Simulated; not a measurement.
Reaction (cleavage of the Si–Si bond): `N[SiH2][SiH](F)S` + CH₃SH → `CS[SiH](F)S` + `N[SiH3]`

Program: an electronic-structure code. Geometries: PBE0-D4/def2-TZVP. ΔE: electronic, gas phase. CCSD(T)/CBS adds triple-zeta CCSD(T) − MP2 to the extrapolated MP2 energy (def2 sets, frozen cores). This one scheme is used for every species. Functionals use def2-TZVPP. B3LYP here is the variant with VWN-RPA as its local correlation; programs differ in this. Each species was taken in one conformer, which may not be the lowest.

| level | ΔE (kcal/mol) | difference from CCSD(T)/CBS |
| --- | --- | --- |
| PBE-D4 | -13.7 | 3.4 |
| r2SCAN-D4 | -16.5 | 0.6 |
| PBE0-D4 | -14.8 | 2.3 |
| B3LYP-D4 | -16.0 | 1.1 |
| ωB97X-V | -16.2 | 0.9 |
| PBE | -13.6 | 3.5 |
| r2SCAN | -16.5 | 0.6 |
| PBE0 | -14.8 | 2.3 |
| B3LYP | -15.8 | 1.3 |
| HF/def2-TZVPP | -18.8 | -1.7 |
| MP2/def2-TZVPP | -18.9 | -1.8 |
| SCS-MP2/def2-TZVPP | -18.5 | -1.4 |
| CCSD/def2-TZVPP | -16.6 | 0.5 |
| CCSD(T)/def2-TZVPP | -16.6 | 0.5 |
| MP2/def2-QZVPP | -19.2 | -2.1 |
| MP2/CBS(def2) | -19.4 | -2.3 |
| CCSD(T)/CBS | -17.1 | 0 |

Largest T1 diagnostic among the species: 0.012.

From PBE to PBE0 (25 % exact exchange), in def2-TZVPP and without D4, ΔE moves by −1.2 kcal/mol.

CCSD(T)/CBS has its own doubt, a few kJ/mol and more with outer-core shells, so smaller differences from it don't rank the levels.

Wall-clock times of runs on species here (6 to 11 atoms): PBE-D4/def2-TZVPP single point (4 runs), 0.4 to 3.1 s each; B3LYP-D4/def2-TZVPP single point (4 runs), 0.5 to 6.5 s each; MP2/def2-QZVPP single point (2 runs), 24 to 32 s each; CCSD(T)/def2-TZVPP single point (4 runs), 1.4 s to 3.5 min each. They ran on 4 threads of various Arm Neoverse and Intel Xeon processors. The hosts were shared with other jobs. The program was a development build.
